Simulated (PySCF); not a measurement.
Geometries of 3 isomers of C8H6O, from PySCF, PBE0-D3(BJ)/def2-SVP geometry optimisation, gas phase. One conformer each, no zero-point energy, no frequencies.

Question: Which isomer lies lowest at this level?
A.
```xyz
15
angstrom
C     -2.044   -0.686    0.004
C     -2.053    0.720   -0.054
C     -0.870    1.451   -0.064
C      0.311    0.720   -0.012
O      1.567    1.226   -0.012
C      2.414    0.167    0.047
C      1.754   -1.019    0.086
C      0.353   -0.686    0.047
C     -0.853   -1.400    0.055
H     -2.995   -1.223    0.010
H     -3.008    1.248   -0.093
H     -0.858    2.541   -0.109
H      3.473    0.415    0.055
H      2.205   -2.008    0.135
H     -0.856   -2.491    0.101
```
B.
```xyz
15
angstrom
C      3.354    1.758    1.004
C      2.617    1.029    0.372
C      1.779    0.168   -0.395
C      0.495   -0.022   -0.162
C     -0.785   -0.234    0.104
C     -1.180   -1.294    0.980
C     -1.497   -2.198    1.723
O     -1.815    0.485   -0.398
C     -1.461    1.555   -1.236
H      3.998    2.403    1.571
H      2.260   -0.359   -1.234
H     -1.782   -2.997    2.382
H     -2.396    2.047   -1.533
H     -0.813    2.277   -0.710
H     -0.929    1.201   -2.136
```
C.
```xyz
15
angstrom
C     -2.742    0.690    1.522
C     -2.240   -0.255    0.943
C     -1.689   -1.375    0.275
C     -0.470   -1.433   -0.312
C      0.524   -0.399   -0.390
C      0.618    0.906    0.040
C      1.895    1.374   -0.374
C      2.487    0.328   -1.024
O      1.673   -0.737   -1.038
H     -3.186    1.522    2.035
H     -2.319   -2.269    0.236
H     -0.180   -2.370   -0.794
H     -0.148    1.449    0.586
H      2.323    2.361   -0.211
H      3.452    0.204   -1.509
```

Answer: A. That is benzofuran, `c1ccc2occc2c1`, 68.9 kcal/mol below the next.

```csv
SMILES,atoms numbered as above,E (Eh),relative (kcal/mol),relative (kJ/mol),dipole (D)
c1ccc2occc2c1,[cH:1]1[cH:2][cH:3][c:4]2[o:5][cH:6][cH:7][c:8]2[cH:9]1,-382.97314,0.0,0.0,0.69
C#C/C=C\c1ccco1,[CH:1]#[C:2]/[CH:3]=[CH:4]\[c:5]1[cH:6][cH:7][cH:8][o:9]1,-382.86341,68.9,288.1,0.91
C#CC=C=C(C#C)OC,[CH:1]#[C:2][CH:3]=[C:4]=[C:5]([C:6]#[CH:7])[O:8][CH3:9],-382.73201,151.3,633.1,1.04
```

As drawn, the lowest has an aromatic ring, which the highest lacks; the highest has a C≡C bond, cumulated double bonds and a C=C bond outside aromatic rings, which the lowest lacks.

Time and hardware: 3 timed runs behind this (PBE0-D3(BJ)/def2-SVP geometry optimisation; inputs of 15 atoms) took 51 to 55 s of wall time each, on one thread of AMD EPYC 9R45 or Intel Xeon Platinum 8488C (where recorded). Some hosts were shared with other jobs.
